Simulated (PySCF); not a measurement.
Spectrum to structure. Method: TDDFT wB97X-D/def2-SVPD, vertical, gas phase, core orbitals frozen in the response in PySCF 2.14.0, density-fitted response routines. Geometries: GFN2-xTB, one conformer each.

| state | ν̃ (cm⁻¹) | f | main configurations (H = HOMO, L = LUMO) |
| --- | --- | --- | --- |
| S1 | 43100 | 0.238 | H→L (58%), H→L+1 (40%) |
| S2 | 44980 | 0.353 | H→L+1 (58%), H→L (39%) |
| S3 | 52480 | 0.066 | H-1→L (71%), H→L+2 (23%) |
| S4 | 52840 | 0.034 | H→L+2 (61%), H-1→L (25%) |
| S5 | 57240 | 0.013 | H→L+4 (41%), H→L+3 (32%) |
| S6 | 58380 | 0.0028 | H-2→L (52%), H-3→L (33%) |
| S7 | 58720 | 0.032 | H→L+3 (49%), H→L+4 (34%) |
| S8 | 60300 | 0.296 | H-1→L+1 (76%), H-3→L (14%) |

Triplets computed (Tamm–Dancoff): 3.18, 4.15, 5.04 eV.

Orbital energies (eV): HOMO-3 -11.28, HOMO-2 -11.02, HOMO-1 -9.74, HOMO -7.99, LUMO 1.02, LUMO+1 1.79, LUMO+2 2.50.

**Question.** Which candidate is it? All have the formula C7H10.
A. `C=C1C=C1CCC`
B. `CC=C(C=C)C=C`
C. `C=C[C@H]1CC12CC2`

**Answer.** B. Its S1 lies at 5.34 eV; the nearest of the others has S1 at 4.87 eV. S1 is HOMO→LUMO (58%), HOMO→LUMO+1 (40%). Löwdin shares by element: HOMO carbon 71% or more (atoms not listed hold the other 29%); LUMO carbon 63% or more (atoms not listed hold the other 37%). At the same level the other candidates give, for their lowest levels:
- `C=C[C@H]1CC12CC2`: 6.91 eV (f 0.587); 7.24 eV (f 0.045); 7.44 eV (f 0.004); 7.89 eV (f 0.004); 7.99 eV (f 0.003); T1 4.44 eV; HOMO -8.67, LUMO 2.13 eV
- `C=C1C=C1CCC`: 4.87 eV (f 0.031); 5.90 eV (f 0.012); 6.34 eV (f 0.000); 6.82 eV (f 0.028); 7.06 eV (f 0.006); T1 3.73 eV; HOMO -7.62, LUMO 1.73 eV

The values belong to the conformer `[CH2:1]=[CH:2][C:3]([CH:4]=[CH2:5])=[CH:6][CH3:7]`: C1–C2–C3–C4 -14°, C2–C3–C4–C5 -48°.

Timing: 3 timed runs behind this (TDDFT wB97X-D/def2-SVPD; inputs of 17 atoms) took 36 to 79 s of wall time each, on one thread of Arm Neoverse N1 (where recorded). Some hosts were shared, so the times are rough.
